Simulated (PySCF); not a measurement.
MP2, SCS-MP2 and SOS-MP2 from spin components

System: dimethylsulfoxide (C2H6OS), singlet, at a GFN2-xTB geometry. Level: MP2/6-31G run with PySCF. Sums are taken with unrounded values, so a last digit can differ.

PySCF was given this input:
```python
from pyscf import gto, scf, mp

mol = gto.Mole()
mol.atom = '''
    S    -0.006382    0.257897   -0.455835
    O    -0.012849    1.457810    0.378576
    C     1.370763   -0.798195    0.187247
    C    -1.350002   -0.827729    0.208628
    H     1.279876   -0.896771    1.263088
    H    -2.298108   -0.352210   -0.019971
    H     1.324893   -1.764772   -0.300458
    H     2.304614   -0.302248   -0.056141
    H    -1.290832   -1.793166   -0.279902
    H    -1.240103   -0.924125    1.282891
'''
mol.basis = '6-31g'
mol.charge = 0
mol.spin = 0
mol.verbose = 4
mol.build()

mf = scf.RHF(mol)
mf.kernel()

pt = mp.MP2(mf)
pt.kernel()
print('E(MP2) = %.10f' % pt.e_tot)
mf.analyze()
```

It gave an SCF energy of -551.351647 Eh, a same-spin correlation energy of -0.087273 Eh and an opposite-spin one of -0.293456 Eh.

Work out the MP2, SCS-MP2 (6/5 and 1/3) and SOS-MP2 (1.3 and 0) correlation and total energies.

MP2: -0.293456 + (-0.087273) = -0.380728 Eh, total -551.732375 Eh, as the program printed. SCS-MP2: 1.2 × (-0.293456) + (-0.087273)/3 = -0.381238 Eh, total -551.732885 Eh. SOS-MP2: 1.3 × (-0.293456) = -0.381493 Eh, total -551.733140 Eh. Opposite spins carry 77 % of the MP2 correlation; same-spin pairs are already kept apart by exchange.
